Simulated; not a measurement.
A geometry optimisation was started from the structure below. CH6F2Si2 (intended: SMILES F[SiH2][C@H](F)[SiH3]), every atom displaced at random, sigma 0.30 A.

```xyz
11

F      2.0801    -0.3418    -1.3850
Si     1.5056     0.8919    -0.2433
C     -0.3063    -0.0459     0.4884
F      0.7036    -1.9307     1.8349
Si    -1.6501    -0.1369    -0.8764
H      1.3110     1.8942    -0.6131
H      2.7394     0.6946     1.3074
H     -0.4479     0.3576     1.7266
H     -2.5240    -1.3563     0.2005
H     -2.2112     1.2797    -1.0081
H     -1.2004    -1.3063    -1.4320
```
Charge 0, spin multiplicity 1.

Calculation: PBE0/def2-TZVP, restricted as run.

After 17 energy evaluations the energy has fallen by 1156.9 kJ/mol and the intended bonds are there. Against the start: Newly counted as bonds: Si2–H7 (1.99 → 1.48 Å), C3–F4 (2.53 → 1.41 Å), C3–H8 (1.31 → 1.10 Å), Si5–H9 (1.85 → 1.48 Å). The end point (C1): minimum.

Final geometry:
Bond lengths (Å): F1–Si2 1.600, Si2–C3 1.880, Si2–H6 1.484, Si2–H7 1.481, C3–F4 1.406, C3–Si5 1.900, C3–H8 1.101, Si5–H9 1.484, Si5–H10 1.487, Si5–H11 1.482; angles (°): F1–Si2–C3 110.2, F1–Si2–H6 108.0, F1–Si2–H7 107.9, C3–Si2–H6 108.3, C3–Si2–H7 110.5, H6–Si2–H7 111.9, Si2–C3–F4 110.1, Si2–C3–Si5 115.8, Si2–C3–H8 106.6, F4–C3–Si5 108.8, F4–C3–H8 107.5, Si5–C3–H8 107.6, C3–Si5–H9 109.4, C3–Si5–H10 107.5, C3–Si5–H11 110.1, H9–Si5–H10 109.7, H9–Si5–H11 110.0, H10–Si5–H11 110.1.

Bonds are judged by distance (1.2 times the sum of covalent radii, 1.32 for bridging hydrogen, 1.5 where pieces are held stiffly; atoms across a flat four-ring of two O, N, S or halogen bridges, and doubly bridged s-block atoms, are not joined).
